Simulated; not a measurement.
PBE against CCSD(T) for [PbCl]+. Each level is taken at its own relaxed geometries (where no basis is named, def2-TZVP with def2 ECPs; correlated levels with the program's default frozen cores; DFT functionals carry a dispersion term only where D3 is named).

The structure compared is the lowest at CCSD(T) among those that both levels reach and that pass the checks made (modes over 15 cm⁻¹, clear bonding, no singlet with degenerate open orbitals and, where defined, T1 under 0.022 for singlets or 0.03 for open shells and <S²> within 0.1 of the pure value). Its geometry at PBE:

```xyz
2

Pb    -0.6849    -0.7073    -0.6627
Cl     0.6849     0.7073     0.6627
```
Charge +1, spin multiplicity 1.

| quantity | PBE | r2SCAN | r2SCANh | B3LYP (VWN5) | PBE0 | CAM-B3LYP | MP2 | CCSD(T) |
|---|---|---|---|---|---|---|---|---|
| mean Cl–Pb bond of the singlet (Å) | 2.374 | 2.356 | 2.350 | 2.374 | 2.350 | 2.350 | 2.348 | ___ |
| highest mode of the singlet (cm⁻¹) | 369 | 382 | 387 | 373 | 386 | 389 | 396 | ___ |

Problem. Estimate the withheld CCSD(T) values from the levels shown.

Solution. 
- mean Cl–Pb bond of the singlet (Å), CCSD(T): 2.359
- highest mode of the singlet (cm⁻¹), CCSD(T): 388

PBE − CCSD(T): mean Cl–Pb bond of the singlet (Å) +0.015; highest mode of the singlet (cm⁻¹) -18.

Singlets are restricted at MP2, CCSD(T). Singlets are unrestricted at PBE, r2SCAN, r2SCANh, B3LYP (VWN5), PBE0, CAM-B3LYP. CCSD(T) started from a stationary point reached with r2SCANh/def2-TZVP with def2 ECPs; MP2 started from a stationary point reached with r2SCANh/def2-TZVP with def2 ECPs. Multiplicity 3 is left out (borderline bonding at CCSD(T)). 

CCSD(T) is a level with limits of its own, so these are differences from it and not errors. Differences are taken before rounding.
Spin–orbit coupling is left out, which matters for heavy atoms.
CCSD(T): Frozen orbitals beyond the core potentials: 9.
Bonds are judged by distance (1.2 times the sum of covalent radii, 1.32 for bridging hydrogen, 1.5 where pieces are held stiffly; atoms across a flat four-ring of two O, N, S or halogen bridges, and doubly bridged s-block atoms, are not joined).
